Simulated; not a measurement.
The mendelevium ion Md13+, 88 electrons, occupied as [Hg] 5f6 6p2 (the NIST ground configuration). Method: Dirac Kohn-Sham, PBE, spin-unpolarised, spherical densities, point nucleus; open shells are shared between the two j in proportion to 2j + 1; computed with a radial shooting solver on a logarithmic mesh with Libxc functionals.

Unscreened Slater integrals over Kohn-Sham orbitals (cm^-1). Large and small components are both included.

F0(6p3/2,6p3/2): 153520
F2(6p3/2,6p3/2): 84746
F0(6p3/2,5f7/2): 176090
F2(6p3/2,5f7/2): 75680
G2(6p3/2,5f7/2): 35672
G4(6p3/2,5f7/2): 29430
F0(6p3/2,5f5/2): 176720
F2(6p3/2,5f5/2): 75007
G2(6p3/2,5f5/2): 34276
G4(6p3/2,5f5/2): 28480
F0(6p3/2,6p1/2): 161360
G2(6p3/2,6p1/2): 81596
F0(5f7/2,5f7/2): 230300
F2(5f7/2,5f7/2): 119370
F4(5f7/2,5f7/2): 80162
F6(5f7/2,5f7/2): 59765
F0(5f7/2,5f5/2): 232010
F2(5f7/2,5f5/2): 120150
F4(5f7/2,5f5/2): 80668
G2(5f7/2,5f5/2): 119900
G4(5f7/2,5f5/2): 80527
G6(5f7/2,5f5/2): 60035
F0(5f7/2,6p1/2): 191130
G4(5f7/2,6p1/2): 42031
F0(5f5/2,5f5/2): 233770
F2(5f5/2,5f5/2): 121020
F4(5f5/2,5f5/2): 81249
F0(5f5/2,6p1/2): 191940
G2(5f5/2,6p1/2): 52338
F0(6p1/2,6p1/2): 171500

Run time: the calculation behind this took 0.21 s of wall time on one thread (processor not recorded).
